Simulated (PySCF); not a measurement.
C6H11N.
Cartesian coordinates in Å at the GFN2-xTB level; atoms count from 1:
```
atom  x, y, z in Å
C1     2.4167    0.1530   -0.2272
C2     1.3542   -0.9194    0.0183
C3    -0.0089   -0.3240    0.1258
C4    -0.8084   -0.2647    1.1809
C5    -2.0798    0.4638    0.8352
N6    -2.0724    0.5678   -0.6281
C7    -0.6794    0.3737   -1.0385
H8     2.3929    0.8931    0.5694
H9     2.2408    0.6581   -1.1736
H10    3.4068   -0.2963   -0.2538
H11    1.5840   -1.4550    0.9419
H12    1.3733   -1.6381   -0.8064
H13   -0.6168   -0.6475    2.1668
H14   -2.9793   -0.0359    1.2008
H15   -2.0607    1.4771    1.2604
H16   -2.6422   -0.1768   -1.0163
H17   -0.6059   -0.1832   -1.9746
H18   -0.2235    1.3605   -1.1926
```

The calculation used PySCF 2.14.0, density-fitted response routines, TDDFT CAM-B3LYP/def2-SVPD, vertical, gas phase, core orbitals frozen in the response.

```
state  E (eV)  E (hartree)       f  |μ| (D)   main configurations (H = HOMO, L = LUMO)
   S1    6.06       0.2227  0.0047     0.45        H→L (50%), H→L+1 (18%), H→L+2 (13%)
   S2    6.23       0.2291   0.017     0.86                   H→L+1 (58%), H→L+2 (18%)
   S3    6.58       0.2418   0.031     1.11       H-1→L (66%), H→L (13%), H-1→L+1 (9%)
   S4    6.97       0.2562   0.261     3.14   H-1→L+1 (64%), H-1→L+2 (11%), H→L+1 (9%)
   S5    7.11       0.2613  0.0063     0.48        H→L+2 (46%), H→L (18%), H→L+5 (10%)
   S6    7.26       0.2667  0.0082     0.55                   H→L+3 (38%), H→L+4 (37%)
   S7    7.37       0.2708   0.024     0.93  H-1→L+2 (36%), H-1→L+3 (22%), H→L+3 (12%)
   S8    7.52       0.2762  0.0051     0.42  H-1→L+2 (31%), H-1→L+3 (21%), H→L+4 (12%)
```

Triplets (Tamm–Dancoff): T1 4.35 eV, H-1→L+1 (29%), H-1→L+2 (23%), H→L+1 (10%); T2 5.84 eV, H→L (38%), H→L+1 (24%), H→L+2 (12%); T3 6.07 eV, H→L+1 (43%), H→L+2 (17%), H-1→L+1 (13%).

The lowest singlet lies at 6.06 eV (205 nm, ultraviolet) and is very weak; its leading configuration is HOMO→LUMO (50%). The most intense listed level is S4 at 6.97 eV (178 nm, f = 0.261), 0.91 eV above S1. Löwdin shares by element: HOMO nitrogen 43%, carbon 28% or more (atoms not listed hold the other 30%); LUMO carbon 42% or more (atoms not listed hold the other 57%). Weighted by f, the mean energy of these states is 6.93 eV. Orbital energies (eV): HOMO-3 -11.07, HOMO-2 -10.81, HOMO-1 -8.20, HOMO -7.82, LUMO 1.29, LUMO+1 1.69, LUMO+2 1.93. Of the 8 states listed, 4 reach f = 0.01 and none stays under 0.0005. No computed singlet lies in the visible range (380 to 750 nm); the lowest, at 205 nm, stands 2.80 eV above its violet end (3.26 eV). Singlets were solved by full linear response, triplets in the Tamm–Dancoff approximation.

One conformer stands for the species.

The TDDFT CAM-B3LYP/def2-SVPD run behind this (18 atoms in its input) took 80 s (wall time) on one thread (processor not recorded).
